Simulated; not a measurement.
The numbers below are computed, except where a source is named.
Excited configurations of the einsteinium ion Es2+: one electron is placed in a higher orbital outside [Rn] 5f10. The ground configuration is [Rn] 5f11. Level of theory: scalar-relativistic Kohn-Sham, LDA (Slater exchange, Perdew-Wang correlation), spin-polarised, spherical densities, finite nucleus; open shells are filled with parallel spins first (spin-orbit coupling, left out, can overturn this in heavy ions); Fermi nuclear charge, rms radius 5.85 fm (estimated from 0.836 A^(1/3) + 0.57 fm) (a radial shooting solver on a logarithmic mesh with Libxc functionals). Excitation = E - E(ground); binding = E(ion) - E, where the ion is the core of charge +3; n* = 3/sqrt(2 binding) in atomic units, and the quantum defect is n - n*.

| outer orbital | excitation (eV) | binding (eV) | n* | quantum defect | eigenvalue (eV) |
|---|---|---|---|---|---|
| 6d | 5.967 | 19.603 | 2.499 | 3.501 | -15.344 |
| 6f | 17.570 | 7.999 | 3.913 | 2.087 | -6.440 |
| 7s | 4.206 | 21.363 | 2.394 | 4.606 | -18.134 |
| 7p | 10.489 | 15.081 | 2.850 | 4.150 | -12.753 |
| 7d | 16.158 | 9.411 | 3.607 | 3.393 | -7.930 |
| 7f | 20.299 | 5.270 | 4.820 | 2.180 | -4.414 |

The Delta-SCF ionisation energy is 25.569 eV (NIST Atomic Spectra Database: 22.7 eV, semi-empirical). Self-interaction in the functional shifts the binding energies and quantum defects, so they are the method's values and not measured ones. Open shells are spherical and high-spin; term and fine-structure splittings are not resolved. Spin-orbit splitting is averaged out at the scalar-relativistic level.

Timing: 8 timed runs behind this took 0.34 to 0.44 s of wall time each (median 0.4 s), on one thread (processor not recorded).
